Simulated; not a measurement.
Geometry optimisation, DFT PBEsol, scalar-relativistic, plane waves, PAW.

Input:

```yaml
crystal:
  lattice:
    - [7.67918, 0.0, 0.0]
    - [0.0, 15.358359, 0.0]
    - [0.0, 0.0, 20.79802]
  atoms:
    - { symbol: H, position: [0.409392, 0.0, 0.0480815] }
    - { symbol: H, position: [0.090608, 0.0, 0.0480815] }
    - { symbol: H, position: [0.909392, 0.0, 0.0480815] }
    - { symbol: H, position: [0.590608, 0.0, 0.0480815] }
    - { symbol: H, position: [0.409392, 0.25, 0.0480815] }
    - { symbol: H, position: [0.090608, 0.25, 0.0480815] }
    - { symbol: H, position: [0.909392, 0.25, 0.0480815] }
    - { symbol: H, position: [0.590608, 0.25, 0.0480815] }
    - { symbol: H, position: [0.409392, 0.5, 0.0480815] }
    - { symbol: H, position: [0.090608, 0.5, 0.0480815] }
    - { symbol: H, position: [0.909392, 0.5, 0.0480815] }
    - { symbol: H, position: [0.590608, 0.5, 0.0480815] }
    - { symbol: H, position: [0.409392, 0.75, 0.0480815] }
    - { symbol: H, position: [0.090608, 0.75, 0.0480815] }
    - { symbol: H, position: [0.909392, 0.75, 0.0480815] }
    - { symbol: H, position: [0.590608, 0.75, 0.0480815] }
    - { symbol: Si, position: [0.25, 0.0, 0.089696] }
    - { symbol: Si, position: [0.75, 0.0, 0.089696] }
    - { symbol: Si, position: [0.25, 0.25, 0.089696] }
    - { symbol: Si, position: [0.75, 0.25, 0.089696] }
    - { symbol: Si, position: [0.25, 0.5, 0.089696] }
    - { symbol: Si, position: [0.75, 0.5, 0.089696] }
    - { symbol: Si, position: [0.25, 0.75, 0.089696] }
    - { symbol: Si, position: [0.75, 0.75, 0.089696] }
    - { symbol: Si, position: [0.25, 0.125, 0.1549667] }
    - { symbol: Si, position: [0.75, 0.125, 0.1549667] }
    - { symbol: Si, position: [0.25, 0.375, 0.1549667] }
    - { symbol: Si, position: [0.75, 0.375, 0.1549667] }
    - { symbol: Si, position: [0.25, 0.625, 0.1549667] }
    - { symbol: Si, position: [0.75, 0.625, 0.1549667] }
    - { symbol: Si, position: [0.25, 0.875, 0.1549667] }
    - { symbol: Si, position: [0.75, 0.875, 0.1549667] }
    - { symbol: Si, position: [0.0, 0.125, 0.2202373] }
    - { symbol: Si, position: [0.5, 0.125, 0.2202373] }
    - { symbol: Si, position: [0.0, 0.375, 0.2202373] }
    - { symbol: Si, position: [0.5, 0.375, 0.2202373] }
    - { symbol: Si, position: [0.0, 0.625, 0.2202373] }
    - { symbol: Si, position: [0.5, 0.625, 0.2202373] }
    - { symbol: Si, position: [0.0, 0.875, 0.2202373] }
    - { symbol: Si, position: [0.5, 0.875, 0.2202373] }
    - { symbol: Si, position: [0.0, 0.0, 0.285508] }
    - { symbol: Si, position: [0.5, 0.0, 0.285508] }
    - { symbol: Si, position: [0.0, 0.25, 0.285508] }
    - { symbol: Si, position: [0.5, 0.25, 0.285508] }
    - { symbol: Si, position: [0.0, 0.5, 0.285508] }
    - { symbol: Si, position: [0.5, 0.5, 0.285508] }
    - { symbol: Si, position: [0.0, 0.75, 0.285508] }
    - { symbol: Si, position: [0.5, 0.75, 0.285508] }
    - { symbol: Si, position: [0.25, 0.0484534, 0.3459704] }
    - { symbol: Si, position: [0.75, 0.0484534, 0.3459704] }
    - { symbol: Si, position: [0.25, 0.2015466, 0.3459704] }
    - { symbol: Si, position: [0.75, 0.2015466, 0.3459704] }
    - { symbol: Si, position: [0.25, 0.5484534, 0.3459704] }
    - { symbol: Si, position: [0.75, 0.5484534, 0.3459704] }
    - { symbol: Si, position: [0.25, 0.7015466, 0.3459704] }
    - { symbol: Si, position: [0.75, 0.7015466, 0.3459704] }
    - { symbol: F, position: [0.75, 0.0096028, 0.423022] }
    - { symbol: F, position: [0.25, 0.2403972, 0.423022] }
    - { symbol: F, position: [0.75, 0.2403972, 0.423022] }
    - { symbol: F, position: [0.25, 0.5096028, 0.423022] }
    - { symbol: F, position: [0.75, 0.5096028, 0.423022] }
    - { symbol: F, position: [0.25, 0.7403972, 0.423022] }
    - { symbol: F, position: [0.75, 0.7403972, 0.423022] }
    - { symbol: Ga, position: [0.0712671, 0.4231468, 0.4081167] }
basis:
  ecutwfc: 420.0
kpoints:
  mp_grid: { grid: [2, 1, 1] }
hamiltonian:
  xc: pbesol
  pseudopotentials: { kind: paw, paw: { folder: soft_1 } }
scf:
  occupations: { method: gaussian, width: 0.02 }
  lower_state_search: "off"
relax:
  f_tol: 0.03
  max_steps: 60
  adjacent_minimum: "off"
  constraints:
    - { sites: [0, 1, 2, 3, 4, 5, 6, 7, 8, 9, 10, 11, 12, 13, 14, 15, 16, 17, 18, 19, 20, 21, 22, 23] }
output:
  write_density: true
  write_potential: true
  elf: true
  volumetric_format: npy
```

Launched with:

```bash
$ dft run input.yaml --threads 4 --pin off --max-ram 10240MiB --backend cpu --events-out ev --progress --plain --runs-dir out
```

**Question.** Where does it end, and by what steps?

**Answer.** It converged. Limits of this set-up: thin slab, slab without dipole correction, PAW files made for another functional. After 9 steps the energy has fallen by 2.271 eV; Ga64 moved furthest, 1.25 Å. Parted: F60–Ga64 (1.93 → 3.04 Å).

```
step  energy less start (eV)  largest force component (eV/Å)  accepted
   0                  0.0000                           2.039       yes
   1                 -1.4405                           1.630       yes
   2                 -1.7549                           1.385       yes
   3                 -1.9511                           0.968       yes
   4                 -2.0990                           0.783       yes
   5                 -2.1745                           0.536       yes
   6                 -2.2349                           0.392       yes
   7                 -2.2594                           0.261       yes
   8                 -2.2691                           0.074       yes
   9                 -2.2706                           0.027       yes
```

```xyz
64
Lattice="7.6792 0.0000 0.0000 0.0000 15.3584 0.0000 0.0000 0.0000 20.7980" Properties=species:S:1:pos:R:3
H 3.144 0.000 1.000
H 0.696 0.000 1.000
H 6.983 0.000 1.000
H 4.535 0.000 1.000
H 3.144 3.840 1.000
H 0.696 3.840 1.000
H 6.983 3.840 1.000
H 4.535 3.840 1.000
H 3.144 7.679 1.000
H 0.696 7.679 1.000
H 6.983 7.679 1.000
H 4.535 7.679 1.000
H 3.144 11.519 1.000
H 0.696 11.519 1.000
H 6.983 11.519 1.000
H 4.535 11.519 1.000
Si 1.920 0.000 1.865
Si 5.759 0.000 1.865
Si 1.920 3.840 1.865
Si 5.759 3.840 1.865
Si 1.920 7.679 1.865
Si 5.759 7.679 1.865
Si 1.920 11.519 1.865
Si 5.759 11.519 1.865
Si 1.932 1.921 3.161
Si 5.753 1.921 3.150
Si 1.926 5.757 3.242
Si 5.746 5.755 3.244
Si 1.922 9.597 3.157
Si 5.759 9.597 3.158
Si 1.921 13.437 3.260
Si 5.758 13.447 3.275
Si -0.005 1.845 4.444
Si 3.851 1.881 4.476
Si -0.001 5.728 4.608
Si 3.833 5.726 4.644
Si 0.002 9.601 4.476
Si 3.840 9.607 4.478
Si 0.009 13.484 4.660
Si 3.830 13.487 4.666
Si 0.109 0.095 5.984
Si 3.727 0.101 5.982
Si 0.019 3.715 5.867
Si 3.811 3.734 5.919
Si 0.003 7.715 5.907
Si 3.844 7.728 5.896
Si 0.003 11.466 5.912
Si 3.836 11.471 5.917
Si 1.916 0.546 7.473
Si 5.759 0.633 7.058
Si 1.920 2.905 7.066
Si 5.752 3.062 7.024
Si 1.931 8.385 7.078
Si 5.757 8.390 7.079
Si 1.918 10.807 7.103
Si 5.761 10.812 7.096
F 5.764 0.182 8.616
F 1.817 3.731 8.536
F 5.864 3.688 8.560
F 1.920 7.782 8.597
F 5.773 7.808 8.603
F 1.915 11.301 8.641
F 5.765 11.310 8.634
Ga 0.112 5.387 8.116
```

Whether the end is a true minimum wasn't checked by a vibrational analysis.

Run time: 2.9 min on 4 threads of Arm Neoverse V2 (shared host), peak memory 4.6 GiB.
